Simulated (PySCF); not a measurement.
This PySCF input asks for the NMR shieldings of `C=C(CC)[C@@H]1N=C1CC`, C₈H₁₃N; the geometry comes from GFN2-xTB.

```python
import basis_set_exchange as bse
import numpy as np
from pyscf import gto, dft
from pyscf.prop import nmr

atoms = """
C    -1.392528   -1.997966    0.709748
C    -0.960739   -0.799630    0.336806
C    -1.192087   -0.259420   -1.047750
C    -2.325461    0.766725   -1.043931
C    -0.231022    0.066217    1.282815
N    -0.279296    1.568359    1.140619
C     0.794920    1.004197    0.823807
C     2.168642    1.136035    0.346642
C     2.718598   -0.185815   -0.184468
H    -1.910988   -2.648664    0.027429
H    -1.244979   -2.371013    1.709138
H    -0.280416    0.220991   -1.415050
H    -1.441277   -1.079581   -1.723670
H    -2.490661    1.154106   -2.047053
H    -3.244629    0.305666   -0.690312
H    -2.075738    1.593703   -0.382980
H    -0.174055   -0.304328    2.303244
H     2.210095    1.915667   -0.420220
H     2.776505    1.479867    1.191208
H     2.657956   -0.957248    0.579689
H     2.148656   -0.519790   -1.048566
H     3.758095   -0.068694   -0.480225
"""
names = dict.fromkeys(["C", "N", "H"], "pcSseg-1")
basis = {el: gto.basis.parse(bse.get_basis(n, elements=[el], fmt="nwchem")) for el, n in names.items()}
mol = gto.M(atom=atoms, basis=basis, charge=0, verbose=0)
mf = dft.RKS(mol, xc="PBE0")
mf.grids.level = 2
mf.grids.alignment = dft.numint.BLKSIZE   # the property module wants whole blocks of grid points
mf.conv_tol = 1e-9
mf.kernel()

calc = nmr.RKS(mf)   # GIAO
C = mf.mo_coeff
Co = C[:, mf.mo_occ > 0]
resp = mf.gen_response(singlet=True, hermi=2)
def vind(x):   # induced exchange potential for any number of trial vectors
    d = np.einsum("pi,xij,qj->xpq", C, 2 * x.reshape(-1, C.shape[1], Co.shape[1]), Co, optimize=True)
    return np.einsum("xpq,pi,qj->xij", resp(d - d.transpose(0, 2, 1)), C, Co, optimize=True).ravel()
mo1, _ = nmr.rhf.solve_mo1(calc, with_cphf=vind)
sigma = calc.kernel(mo1)
for i, s in enumerate(sigma):   # ppm
    w = np.linalg.eigvalsh((s + s.T) / 2)
    print("%2d %-2s iso %8.1f  s11 %8.1f  s22 %8.1f  s33 %8.1f" % (i, mol.atom_pure_symbol(i), w.mean(), *w))
```

Q: What does it print?

A: 
```
 0 C  iso     72.1  s11    -35.3  s22    100.0  s33    151.8
 1 C  iso     25.7  s11    -94.1  s22     15.0  s33    156.3
 2 C  iso    155.0  s11    143.5  s22    151.8  s33    169.8
 3 C  iso    171.5  s11    153.9  s22    172.9  s33    187.7
 4 C  iso    149.2  s11     88.1  s22    119.8  s33    239.8
 5 N  iso    -61.6  s11   -343.4  s22    -94.9  s33    253.6
 6 C  iso      3.0  s11   -153.7  s22     28.6  s33    134.1
 7 C  iso    164.1  s11    154.2  s22    164.9  s33    173.2
 8 C  iso    174.0  s11    163.3  s22    173.6  s33    185.0
 9 H  iso     26.6  s11     23.0  s22     25.3  s33     31.4
10 H  iso     26.4  s11     23.0  s22     25.6  s33     30.6
11 H  iso     30.5  s11     25.8  s22     30.9  s33     34.9
12 H  iso     29.7  s11     25.7  s22     28.5  s33     34.9
13 H  iso     31.0  s11     26.7  s22     27.6  s33     38.8
14 H  iso     31.2  s11     27.0  s22     29.3  s33     37.3
15 H  iso     30.2  s11     24.6  s22     31.6  s33     34.5
16 H  iso     29.6  s11     23.7  s22     27.6  s33     37.4
17 H  iso     28.6  s11     24.4  s22     27.7  s33     33.8
18 H  iso     28.9  s11     23.7  s22     27.4  s33     35.6
19 H  iso     30.2  s11     26.2  s22     28.5  s33     35.8
20 H  iso     30.4  s11     25.8  s22     29.9  s33     35.6
21 H  iso     30.4  s11     25.7  s22     27.7  s33     37.8
```

These numbers come from an equivalent density-fitted implementation of the same equations, which agrees with the script to about 0.01 ppm for H and up to a few tenths of a ppm for heavy atoms, so last digits may differ.

Q: Turn these shieldings into chemical shifts. Chemical shifts δ = σref − σ; TMS for ¹³C (186.93 ppm) and ¹H (31.72 ppm); NH3 for ¹⁵N (267.73 ppm), all at this level.

A: Averaging equivalent atoms: C 6: 183.9; C 1: 161.2; C 0: 114.8; C 4: 37.7; C 2: 31.9; C 7: 22.8; C 3: 15.4; C 8: 13.0; N 5: 329.3; H 10: 5.32; H 9: 5.14; H 17: 3.07; H 18: 2.81; H 16: 2.17; H 12: 2.02; H 19/20/21: 1.39; H 11: 1.19; H 13/14/15: 0.90 ppm. Experimental scales use liquid or dissolved standards, which lie at an offset from isolated NH3 (liquid NH3: subtract about 20 ppm). Unscaled 15N shifts of sp2 nitrogen come out 20 to 40 ppm too high even then.

Size and cost of the density-fitted run: 218 basis functions, 72 s wall time on 1 thread of an Arm Neoverse N1, shared host.
